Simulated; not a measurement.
Reactions of C₂H₇FSSi, SMILES `C[Si](C)(F)S`.

Computed with an electronic-structure code on PBE0-D4/def2-TZVP structures; ΔE is electronic, products minus reactants. CCSD(T)/CBS is the MP2 limit (def2-TZVPP, def2-QZVPP) plus CCSD(T) − MP2 in def2-TZVPP, frozen cores. This one scheme is used for every species. Functionals use def2-TZVPP. For Br, Ge outer-core shells are correlated without core-valence functions, which leaves a few kJ/mol of doubt a bond. Scalar relativity is left out up to krypton. One conformer a species, not always the lowest.

| reaction | CCSD(T)/CBS(def2) (kcal/mol) |
| --- | --- |
| `C[Si](C)(F)S` + `CC(N)=S` → `CNC(C)=S` + `C[SiH](F)S` | 17.7 |
| `C[Si](C)(F)S` + `[CH3][GeH]([SH])[Cl]` → `C[S][GeH]([CH3])[Cl]` + `C[SiH](F)S` | ? |
| `C[Si](C)(F)S` + CH₄ → `C[Si](C)(C)F` + H₂S | 15.3 |
| `C[Si](C)(F)S` + HBr → `C[Si](C)(F)Br` + H₂S | -11.2 |

Question: Fill in the missing values. (Best estimate.)

Answer: The calculation gave: `C[Si](C)(F)S` + `[CH3][GeH]([SH])[Cl]` → `C[S][GeH]([CH3])[Cl]` + `C[SiH](F)S`: +15.7 kcal/mol.

Largest T1 diagnostic: 0.016, for `CC(N)=S`.

Wall times of runs on species here: PBE0-D4/def2-TZVP vibrational analysis (9 runs), 1.7 s to 3.1 min each. They ran on 2 to 4 threads of various AMD EPYC and Arm Neoverse processors (where recorded), plus one NVIDIA H100 GPU for 2 of the runs. Some shared hosts and GPUs; development build.
